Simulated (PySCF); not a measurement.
# A computed series MH3(H2O)

Computed with PySCF 2.14.0, PBE0, def2-SVP on the ligands, density fitting, scalar-relativistic core potentials, no spin-orbit coupling, vacuum. Each member is relaxed from one template within its symmetry. Distances are means of the shortest metal–ligand contacts, charges and spins Mulliken's; removal energies are rigid, with the ligand's formal charge and no counterpoise, so too large; for an anion taken off a cation in vacuum most of it is the attraction of opposite charges, and multiply charged cations can part far more cheaply with an electron moved from ligand to metal. lcecp potentials hold a fixed number of 4f electrons in the core, out of states, spins and gaps.

```csv
metal,basis on the metal,point group,M–H (Å),M–H2O (Å),charge on M (e),dipole (D),removal of one H (eV),"strongest infrared band, degenerate modes summed (cm⁻¹)",unstable modes (below −25 cm⁻¹)
La,def2-SVP with ECP46,Cs,2.147,2.583,0.77,7.79,8.59,1316,0
Nd,lcecp-1-SVP with ECP49,C1,2.094,2.392,0.68,3.90,9.76,1385,0
Eu,lcecp-1-SVP with ECP52,C1,2.073,2.359,0.74,4.09,9.89,1404,0
Tm,lcecp-1-SVP with ECP58,C1,1.999,2.330,0.52,5.22,9.30,–,1 (soft)
Lu,def2-SVP with ECP28,C1,1.958,2.268,0.55,5.17,9.47,1460,0
Ac,Stuttgart RSC 1997 with ECP60,Cs,2.217,2.675,0.45,8.26,8.46,1268,0
```

Task: What does the calculation give for Dy, lcecp-1-SVP with ECP55?

Result: point group: C1, M–H (Å): 2.040, M–H2O (Å): 2.308, charge on M (e): 0.70, dipole (D): 4.24, removal of one H (eV): 10.00, strongest infrared band, degenerate modes summed (cm⁻¹): 1432, unstable modes (below −25 cm⁻¹): 0.
```xyz
7

Dy    0.0474   -0.2323   -0.0436
H     0.4153    1.7954    0.3236
H    -0.9069   -1.2867    1.3804
H     1.4266   -1.2360   -1.1126
O    -1.2449    1.2421   -1.2605
H    -0.6587    1.8833   -0.7146
H    -1.4515    1.6400   -2.1130
```

From Nd to Tm the M–H distance shrinks by 0.09 Å, the lanthanide contraction.

Members with unstable modes aren't minima as they stand: saddle points kept by symmetry or, where the modes are soft, flat surfaces and noise. Moved off a saddle point of the template and relaxed again: Nd, Eu, Dy, Tm, Lu. One start shape was tried for each, so a minimum needn't be the lowest isomer.

Time and hardware: 28 timed runs behind this (inputs of 7 atoms) took 0.6 s to 3.4 min of wall time each (median 16 s), on 2 threads of various Arm Neoverse and Intel Xeon processors. The hosts were shared with other jobs, which can slow a run.
